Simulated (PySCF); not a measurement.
## Ionisation energy of Md⁵⁸⁺ by level of theory

Md⁵⁸⁺ [Kr] 4d7 [4d3/2^4 4d5/2^3, M_J = 9/2] → Md⁵⁹⁺ [Kr] 4d6 [4d3/2^4 4d5/2^2, M_J = 4], as a difference of total energies. Calculation: PySCF 2.14, in an uncontracted even-tempered set (16 s from 9.9 bohr⁻², ratio 2.8; 14 p from 13 bohr⁻², ratio 2.8; 9 d from 13 bohr⁻², ratio 2.8; 3 f from 52 bohr⁻², ratio 3); the two-component X2C-1e Hamiltonian. Correlated levels: [Ar] 3d10 frozen; the 90 highest virtual spinors dropped. "Screened" scales the spin-orbit matrix elements by Boettger's factors to mimic the two-electron term; Breit and QED terms are absent.

```csv
method,ionisation energy (eV)
GHF (spin-free),3794.8
GMP2 (spin-free),3795.2
GHF (screened spin-orbit),3761.1
GMP2 (screened spin-orbit),3760.9
```

Breit and QED terms and the two-electron picture change are absent.

The spin-free rows relax to the high-spin LS determinant and lack the spin-orbit shift.

The labels give the starting determinants; with spin-orbit coupling the two ends relaxed to ⟨J²⟩ = 24.75, ⟨L²⟩ = 16.87, ⟨S²⟩ = 2.69 and ⟨J²⟩ = 20.00, ⟨L²⟩ = 14.11, ⟨S²⟩ = 2.93.

For comparison: 3762 ± 6 eV (theoretical estimate listed by NIST; NIST Atomic Spectra Database, ionization energies).
